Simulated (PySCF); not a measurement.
Spin states and ions at one geometry of [ThO]2+

PySCF 2.14.0, RKS BP86, Th Stuttgart RSC 1997 with ECP60, O def2-SVP; non-relativistic Hamiltonian with scalar-relativistic core potentials where named; density fitting; no spin-orbit coupling; singlets restricted, open shells unrestricted. The geometry is relaxed for charge +2, singlet, vacuum:

```xyz
2

Th    0.0000    0.0000   -0.0940
O     0.0000    0.0000    1.6834
```

Energies count from the relaxed state; an electron taken off or put on is at rest in vacuum. Charges and spins are Mulliken's.

| state | energy (eV) | spin squared | charge on Th1 (e) | spin on Th1 (e) | dipole about the centre of mass (D) |
| --- | --- | --- | --- | --- | --- |
| charge +2, singlet, vacuum | 0.00 | 0.00 | 2.16 | 0.00 | 5.24 |
| charge +3, doublet, vacuum | 24.17 | 0.75 | 2.90 | 0.22 | 1.85 |
| charge +1, doublet, vacuum | -12.23 | 0.75 | 1.26 | 1.03 | 4.21 |

Problem. What does the state charge +2, triplet, vacuum give?

Solution. energy (eV) 4.94, spin squared 2.00, charge on Th1 (e) 2.09, spin on Th1 (e) 1.28, dipole about the centre of mass (D) 1.95.

With an electron taken off (doublet) the charges change, summed by element, by Th +0.74 e, O +0.26 e. The vertical ionisation energy is 24.17 eV, against −ε(HOMO) = 19.62 eV of the relaxed state. The level lies 4.6 eV too high, as is usual for semilocal functionals and global hybrids, which keep a self-interaction error.

With an electron put on (doublet) the charges change, summed by element, by Th -0.90 e, O -0.10 e. The vertical electron affinity is 12.23 eV, against −ε(LUMO) = 15.57 eV of the relaxed state.

Open shells may have lower solutions than those found.

Time and hardware: 5 timed runs behind this (inputs of 2 atoms) took 2.7 to 14 s of wall time each (median 7.2 s), on 2 threads of Arm Neoverse V2. The hosts were shared with other jobs.
